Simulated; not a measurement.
Correlation energies from several functionals, in hartree. Species: Re [Xe] 4f14 5d5 6s2; B2+ [He] 2s1. All-electron calculation, non-relativistic Kohn-Sham, exchange-only PBE, spin-polarised, spherical densities, point nucleus. Program: a radial shooting solver on a logarithmic mesh with Libxc functionals. Every spin shell is full or empty, so the densities are truly spherical. Functionals are evaluated on that one density, not self-consistently.

functional,Re,B2+
PW92,-7.6633,-0.18943
PZ,-7.6631,-0.18860
Wigner,-3.9436,-0.11104
PBE,-4.4709,-0.055244
PBEsol,-5.0164,-0.070984
LYP,-3.9888,-0.067157
P86,-5.0357,-0.057473
PW91,-4.8025,-0.065017
AM05,-7.2115,-0.16569
TPSS,-4.4679,-0.053477
revTPSS,-4.5090,-0.056237
SCAN,-4.5347,-0.052924
r2SCAN,-4.5519,-0.053005
B95,-5.5377,-0.068107
Tao-Mo,-4.3660,-0.038302

Of two timed runs behind this, the shorter needed 0.08 s of wall time and the longer 0.32 s, on one thread (processor not recorded).
